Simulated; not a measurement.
The astatine ion At3+, 82 electrons, occupied as [Hg] 6p1.5 5f0.5 (fractional occupations, a model configuration).

Method: Dirac Kohn-Sham, LDA (Slater exchange, Perdew-Wang correlation), spin-unpolarised, spherical densities, finite nucleus; open shells are shared between the two j in proportion to 2j + 1; Fermi nuclear charge, rms radius 5.5391 fm; computed with a radial shooting solver on a logarithmic mesh with Libxc functionals.

Energy parts (eV):
part                       energy
total                  -623277.04
kinetic                 734586.73
electron-nucleus      -1582635.72
Hartree                 235722.87
exchange-correlation    -10950.93

Orbitals (lengths in bohr, moments of r in powers of bohr; <r^-3> diverges for s and p1/2; r(max) is where P^2 peaks; r(90%) holds 90 % of the orbital's charge):
[
 {"orbital": "1s1/2", "occ.": "2", "eigenvalue (eV)": "-95629.81", "<r^-3>": "-", "<r^2>": "0.0003258", "r(90%)": "0.0281", "r(max)": "0.009309"},
 {"orbital": "2s1/2", "occ.": "2", "eigenvalue (eV)": "-17349.18", "<r^-3>": "-", "<r^2>": "0.004861", "r(90%)": "0.100", "r(max)": "0.05460"},
 {"orbital": "2p1/2", "occ.": "2", "eigenvalue (eV)": "-16699.78", "<r^-3>": "-", "<r^2>": "0.003397", "r(90%)": "0.0872", "r(max)": "0.03965"},
 {"orbital": "2p3/2", "occ.": "4", "eigenvalue (eV)": "-14102.77", "<r^-3>": "26550", "<r^2>": "0.004573", "r(90%)": "0.0995", "r(max)": "0.04772"},
 {"orbital": "3s1/2", "occ.": "2", "eigenvalue (eV)": "-4255.676", "<r^-3>": "-", "<r^2>": "0.03146", "r(90%)": "0.244", "r(max)": "0.1537"},
 {"orbital": "3p1/2", "occ.": "2", "eigenvalue (eV)": "-3958.561", "<r^-3>": "-", "<r^2>": "0.02846", "r(90%)": "0.235", "r(max)": "0.1428"},
 {"orbital": "3p3/2", "occ.": "4", "eigenvalue (eV)": "-3373.245", "<r^-3>": "6363", "<r^2>": "0.03473", "r(90%)": "0.259", "r(max)": "0.1591"},
 {"orbital": "3d3/2", "occ.": "4", "eigenvalue (eV)": "-2884.080", "<r^-3>": "1123", "<r^2>": "0.02634", "r(90%)": "0.233", "r(max)": "0.1230"},
 {"orbital": "3d5/2", "occ.": "6", "eigenvalue (eV)": "-2760.875", "<r^-3>": "901.2", "<r^2>": "0.02803", "r(90%)": "0.240", "r(max)": "0.1274"},
 {"orbital": "4s1/2", "occ.": "2", "eigenvalue (eV)": "-1025.136", "<r^-3>": "-", "<r^2>": "0.1493", "r(90%)": "0.521", "r(max)": "0.3442"},
 {"orbital": "4p1/2", "occ.": "2", "eigenvalue (eV)": "-894.3819", "<r^-3>": "-", "<r^2>": "0.1504", "r(90%)": "0.528", "r(max)": "0.3409"},
 {"orbital": "4p3/2", "occ.": "4", "eigenvalue (eV)": "-747.9417", "<r^-3>": "1600", "<r^2>": "0.1806", "r(90%)": "0.577", "r(max)": "0.3735"},
 {"orbital": "4d3/2", "occ.": "4", "eigenvalue (eV)": "-534.5983", "<r^-3>": "259.2", "<r^2>": "0.1849", "r(90%)": "0.595", "r(max)": "0.3632"},
 {"orbital": "4d5/2", "occ.": "6", "eigenvalue (eV)": "-507.2783", "<r^-3>": "202.9", "<r^2>": "0.1950", "r(90%)": "0.611", "r(max)": "0.3730"},
 {"orbital": "4f5/2", "occ.": "6", "eigenvalue (eV)": "-228.9303", "<r^-3>": "46.57", "<r^2>": "0.2044", "r(90%)": "0.653", "r(max)": "0.3249"},
 {"orbital": "4f7/2", "occ.": "8", "eigenvalue (eV)": "-222.4286", "<r^-3>": "43.98", "<r^2>": "0.2101", "r(90%)": "0.662", "r(max)": "0.3293"},
 {"orbital": "5s1/2", "occ.": "2", "eigenvalue (eV)": "-216.8374", "<r^-3>": "-", "<r^2>": "0.6963", "r(90%)": "1.12", "r(max)": "0.7365"},
 {"orbital": "5p1/2", "occ.": "2", "eigenvalue (eV)": "-169.8567", "<r^-3>": "-", "<r^2>": "0.7816", "r(90%)": "1.20", "r(max)": "0.7663"},
 {"orbital": "5p3/2", "occ.": "4", "eigenvalue (eV)": "-139.7164", "<r^-3>": "325.8", "<r^2>": "0.9511", "r(90%)": "1.32", "r(max)": "0.8413"},
 {"orbital": "5d3/2", "occ.": "4", "eigenvalue (eV)": "-72.6113", "<r^-3>": "38.73", "<r^2>": "1.371", "r(90%)": "1.62", "r(max)": "0.9488"},
 {"orbital": "5d5/2", "occ.": "6", "eigenvalue (eV)": "-68.6176", "<r^-3>": "29.72", "<r^2>": "1.461", "r(90%)": "1.67", "r(max)": "0.9770"},
 {"orbital": "5f5/2", "occ.": "0.214286", "eigenvalue (eV)": "-13.9819", "<r^-3>": "0.9684", "<r^2>": "8.917", "r(90%)": "4.38", "r(max)": "2.102"},
 {"orbital": "5f7/2", "occ.": "0.285714", "eigenvalue (eV)": "-13.8609", "<r^-3>": "0.8938", "<r^2>": "9.161", "r(90%)": "4.44", "r(max)": "2.148"},
 {"orbital": "6s1/2", "occ.": "2", "eigenvalue (eV)": "-48.0706", "<r^-3>": "-", "<r^2>": "3.798", "r(90%)": "2.63", "r(max)": "1.675"},
 {"orbital": "6p1/2", "occ.": "0.5", "eigenvalue (eV)": "-36.2590", "<r^-3>": "-", "<r^2>": "4.910", "r(90%)": "3.01", "r(max)": "1.874"},
 {"orbital": "6p3/2", "occ.": "1", "eigenvalue (eV)": "-31.9503", "<r^-3>": "46.62", "<r^2>": "5.956", "r(90%)": "3.31", "r(max)": "2.075"}
]

The highest occupied level is 5f7/2 at -13.861 eV. Summed over all electrons, <r^2> = 48.25 bohr^2, which gives a Langevin (diamagnetic) susceptibility term of -38.2 x 10^-6 cm^3/mol. The electron density at the nucleus is 3.489e+06 e/bohr^3. The density falls to 0.001 e/bohr^3 at r = 3.88 bohr.

The run behind this took 0.25 s on one thread (processor not recorded).
